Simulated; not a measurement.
Results of a calculation; reference values are marked as such.
Q: Species: Pa+. Configuration: [Rn] 5f2 7s2. Code: a radial shooting solver on a logarithmic mesh with Libxc functionals. Model: scalar-relativistic Kohn-Sham, Slater X-alpha with alpha = 0.928, spin-polarised, spherical densities, point nucleus; open shells are filled with parallel spins first (spin-orbit coupling, left out, can overturn this in heavy ions). Some entries of the table are withheld. Estimate them.

orbital  occ.  eigenvalue (eV)  <r^2> (bohr^2)
1s down     1        -113382.9       0.0002689
1s up       1        -113382.9       0.0002689
2s up       1        -21182.01        0.004019
2s down     1        -21182.01        0.004019
2p up       3        -17675.13        0.003574
2p down     3        -17675.13        0.003574
3s up       1        -5353.629         0.02570
3s down     1        -5353.385         0.02570
3p up       3        -4376.457         0.02744
3p down     3        -4376.207         0.02744
3d up       5        -3517.498         0.02279
3d down     5        -3517.301         0.02279
4s up       1        -1369.790          0.1187
4s down     1        -1369.609          0.1187
4p up       3        -1049.525          0.1380
4p down     3        -1049.357          0.1380
4d up       5        -723.1879          0.1504
4d down     5        -723.0033          0.1504
4f up       7        -375.0301          0.1502
4f down     7        -374.7657          0.1501
5s up       1        -312.0740          0.5116
5s down     1        -311.1121          0.5102
5p up       3        -213.1143          0.6498
5p down     3        -211.8538          0.6474
5d up       5        -107.8778          0.9078
5d down     5        -106.2762          0.9037
6s up       1         -57.4350           2.435
6s down     1         -55.6039           2.458
6p up       3              (1)           3.625
6p down     3              (2)           3.704
5f up       2              (3)           2.450
5f down     0              (4)           2.575
7s up       1              (5)           14.13
7s down     1              (6)           14.69

A: 
(1) 6p up eigenvalue (eV): -32.9677
(2) 6p down eigenvalue (eV): -31.4871
(3) 5f up eigenvalue (eV): -14.0181
(4) 5f down eigenvalue (eV): -12.2797
(5) 7s up eigenvalue (eV): -10.8155
(6) 7s down eigenvalue (eV): -10.4865

The run behind this took 0.37 s of wall time on one thread (processor not recorded).
